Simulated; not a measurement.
A set of 12 reactions (ligand exchange), with CCSD(T)/CBS values in kJ/mol:

```csv
reaction,ΔE
`CBCl` + `CCO` → `CBOCC` + HCl,-52.0
`CBOC(C)=O` + `FCS` → `CBSCF` + `CC(=O)O`,15.0
`C[NH][GeH3]` + `NC(=O)S` → `O=C(S)[NH][GeH3]` + CH₃NH₂,-28.7
`C[O][Ge]([OH])([SiH3])[Cl]` + `[OH][AlH2]` → `[AlH2][O][SiH3]` + `C[O][GeH]([OH])[Cl]`,-85.4
`[SiH3][O][SnH3]` + `O[SiH](O)[SiH3]` → `O[SiH]([SiH3])O[SiH3]` + `[OH][SnH3]`,4.9
`O=[CH][GeH2][AlH2]` + `C/C=C/N` → `C/C=C\[NH][AlH2]` + `O=[CH][GeH3]`,-73.1
`N[SiH2][AlH][S][SiH3]` + `SS` → `N[SiH2]SS` + `[AlH2][S][SiH3]`,-75.2
`FC([SiH3])O[SiH3]` + `NC(N)O` → `NC(O)N[SiH3]` + `FCO[SiH3]`,-76.5
`[SiH3]BCl` + `[NH2][SnH3]` → `[SiH3][NH][SnH3]` + `BCl`,-77.8
`C[SiH](C)C` + `BN[SiH2]C` → `BN([SiH2]C)[SiH](C)C` + CH₄,-61.7
`CBNBN` + `CNC` → `CN(C)BN` + `CBN`,-22.9
`BOC(C)F` + `CN[SiH2][SiH3]` → `BN(C)[SiH2][SiH3]` + `CC(O)F`,-17.4
```

Computed with an electronic-structure code on PBE0-D4/def2-TZVP structures; ΔE is electronic, products minus reactants. CCSD(T)/CBS is the MP2 limit (def2-TZVPP, def2-QZVPP) plus CCSD(T) − MP2 in def2-TZVPP, frozen cores. This one scheme is used for every species. Double bonds are as drawn, so ΔE can hold a change between cis and trans. Functionals use def2-TZVPP. B3LYP here is the variant with VWN-RPA as its local correlation; programs differ in this. Elements past krypton have def2 core potentials. For Ge, Sn outer-core shells are correlated without core-valence functions, which leaves a few kJ/mol of doubt a bond. Scalar relativity is left out up to krypton. Each species was taken in one conformer, which may not be the lowest. Close contacts that the SMILES don't draw, and that count in the energies: H···Al 2.00 Å in `N[SiH2][AlH][S][SiH3]`.

(1) Give the mean, mean absolute and largest difference (level minus CCSD(T)/CBS, kJ/mol) for: PBE0-D4, B3LYP-D4, ωB97X-V, B2PLYP, PBE, PBE0, B3LYP, HF/def2-TZVPP, MP2/def2-TZVPP, CCSD/def2-TZVPP, CCSD(T)/def2-TZVPP, MP2/def2-QZVPP, SCS-MP2/def2-QZVPP, HF/CBS(def2). (Best estimate.)

The largest T1 diagnostic in the set is 0.015, for `NC(=O)S` (customary mark 0.02).

CCSD(T)/CBS is a level of theory with its own doubt, and the functionals carry their triple-zeta basis error, so these figures describe this set and don't rank the functionals.

## Answers

(1) Computed: 
```
             level  mean  mean absolute  largest
           PBE0-D4   4.8            6.8     15.0
          B3LYP-D4   0.6            2.2      4.5
           ωB97X-V   1.5            1.7      3.8
            B2PLYP   0.2            2.9      8.2
               PBE   9.0           11.2     24.7
              PBE0   6.4            7.6     15.6
             B3LYP   3.5            4.8     16.7
     HF/def2-TZVPP  -2.2           13.1    -36.6
    MP2/def2-TZVPP  -4.0            4.4     -9.4
   CCSD/def2-TZVPP  -0.3            2.5     -7.4
CCSD(T)/def2-TZVPP  -0.4            1.5      2.7
    MP2/def2-QZVPP  -3.9            4.4     -9.1
SCS-MP2/def2-QZVPP  -3.5            4.6    -12.7
      HF/CBS(def2)  -2.8           13.9    -40.0
```

Wall times of runs on species here (2 to 21 atoms): PBE0-D4/def2-TZVPP single point (48 runs), 0.2 to 10 s each on 2 to 4 threads, plus one NVIDIA H100 GPU for 2 of the runs; B3LYP-D4/def2-TZVPP single point (48 runs), 0.25 to 16 s each on 2 to 4 threads, plus one NVIDIA H100 GPU for 2 of the runs; CCSD(T)/def2-QZVPP single point (9 runs), 0.95 s to 1.9 min each on 2 to 4 threads, plus one NVIDIA H100 GPU for 3 of the runs; MP2/def2-QZVPP single point (39 runs), 4.2 to 53 s each on 2 to 4 threads, plus one NVIDIA H100 GPU for 3 of the runs; CCSD(T)/def2-TZVPP single point (48 runs), 0.25 s to 18 min each on 2 to 4 threads, plus one NVIDIA H100 GPU for 6 of the runs; PBE0-D4/def2-TZVP vibrational analysis (41 runs), 1.5 s to 5 min each on 2 to 4 threads, plus one NVIDIA H100 GPU for 2 of the runs. They ran on various AMD EPYC, Arm Neoverse and Intel Xeon processors (where recorded). Some hosts and some GPUs were shared, so the times are rough. The program was a development build.
